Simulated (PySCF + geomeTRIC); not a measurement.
A geometry relaxed with PBE0-D4/def2-TZVP in PySCF + geomeTRIC, charge 0, multiplicity 1:

```xyz
11

H     -1.6545    -0.5120    -0.5155
H      1.2508     1.7445     0.0351
H      1.6519    -0.2814    -1.4142
H     -1.1882    -0.8346     1.1614
H      2.1025    -0.6329     0.2432
C      0.6003     0.8646     0.0430
C     -1.5149    -0.0507     0.4688
N     -0.5862     1.0594     0.4269
H     -2.4857     0.3107     0.8087
H      0.5735    -1.2600    -0.4005
C      1.2496    -0.4066    -0.4043
```

**Question.** Write the SMILES of this molecule.

**Answer.** `C/C=N\C`
